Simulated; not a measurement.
Results of a calculation; reference values are marked as such.
Exchange energies: the exact (Fock) value of the Kohn-Sham orbitals and density-functional approximations, in hartree. Species: Se4+ [Ar] 3d10 4s2; Lr+ [Rn] 5f14 7s2; Cd [Kr] 4d10 5s2; Cr [Ar] 3d5 4s1; Am [Rn] 5f7 7s2. Level of theory: non-relativistic Kohn-Sham, exchange-only LDA, spin-polarised, spherical densities, point nucleus (a radial shooting solver on a logarithmic mesh with Libxc functionals). Every spin shell is full or empty, so the densities are truly spherical. Functionals are evaluated on that one density, not self-consistently.

| functional | Se4+ | Lr+ | Cd | Cr | Am |
|---|---|---|---|---|---|
| exact | -83.9717 | -519.408 | -148.615 | -47.5033 | -454.566 |
| LDA | -79.266 | -502.03 | -141.37 | -44.467 | -438.63 |
| B88 | -84.129 | -519.87 | -148.73 | -47.682 | -454.88 |
| PBE | -83.724 | -517.90 | -148.06 | -47.439 | -453.11 |
| revPBE | -83.897 | -518.25 | -148.27 | -47.573 | -453.44 |
| WC | -83.223 | -516.71 | -147.39 | -47.069 | -452.00 |
| AM05 | -79.681 | -502.83 | -141.87 | -44.791 | -439.38 |
| SOGGA | -81.879 | -511.17 | -145.26 | -46.220 | -446.98 |
| B86b | -84.135 | -519.49 | -148.69 | -47.704 | -454.56 |
| EV93 | -84.158 | -516.64 | -148.28 | -47.900 | -452.09 |
| TPSS | -83.996 | -517.05 | -148.28 | -47.697 | -452.48 |
| TASK | -81.925 | -510.95 | -145.29 | -46.268 | -446.81 |
| MVS | -84.036 | -519.63 | -148.75 | -47.562 | -454.74 |

Time and hardware: 5 timed runs behind this took 0.22 to 0.47 s of wall time each (median 0.31 s), on one thread (processor not recorded).
